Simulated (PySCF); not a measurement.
Geometry:
```tsv
atom	x (Å)	y (Å)	z (Å)
F1	1.509	-0.956	1.559
C2	2.350	-0.893	0.549
F3	3.536	-1.331	0.880
C4	1.988	-0.429	-0.649
F5	2.919	-0.404	-1.616
Ge6	0.191	0.219	-1.058
C7	-0.393	1.637	0.175
C8	-1.509	0.969	0.929
C9	-1.887	-0.281	0.625
C10	-1.206	-1.040	-0.480
H11	0.207	0.578	-2.551
H12	0.423	1.957	0.843
H13	-0.735	2.540	-0.357
H14	-2.011	1.517	1.735
H15	-2.699	-0.763	1.181
H16	-1.903	-1.289	-1.297
H17	-0.781	-1.994	-0.128
```

Geometry: PBE0-D3(BJ)/def2-SVP; GIAO absolute shieldings from PySCF, gas phase, non-relativistic, averaged over equivalent atoms.

At PBE0/pcSseg-1 (229 basis functions, 52 s wall time on 1 thread of an Arm Neoverse V2, shared host):
```tsv
atoms	σ (ppm)
F3	259.3
F1	296.5
F5	376.3
C2	14.8
C8/C9	44.4
C4	47.3
C7/C10	164.9
Ge6	1388.8
H14/H15	25.15
H11	26.43
H13/H16	29.34
H12/H17	29.55
```

Problem. What do these become at wB97X-D/pcSseg-1?

Solution. 
```tsv
atoms	σ at wB97X-D/pcSseg-1	change
F3	265.8	+6.5
F1	302.1	+5.6
F5	382.4	+6.1
C2	13.7	-1.1
C8/C9	43.9	-0.5
C4	47.4	+0.1
C7/C10	166.7	+1.8
Ge6	1384.1	-4.7
H14/H15	25.30	+0.15
H11	26.57	+0.14
H13/H16	29.57	+0.23
H12/H17	29.76	+0.21
```

The largest change is at F3 (vinylic fluorine). Cost: 229 basis functions, 51 s wall time on 1 thread of an Arm Neoverse V2, shared host. The order of the carbon signals is the same at both levels.

Relativistic effects, spin–orbit coupling among them, are left out; they matter for Ge and for the light atoms bonded to it.
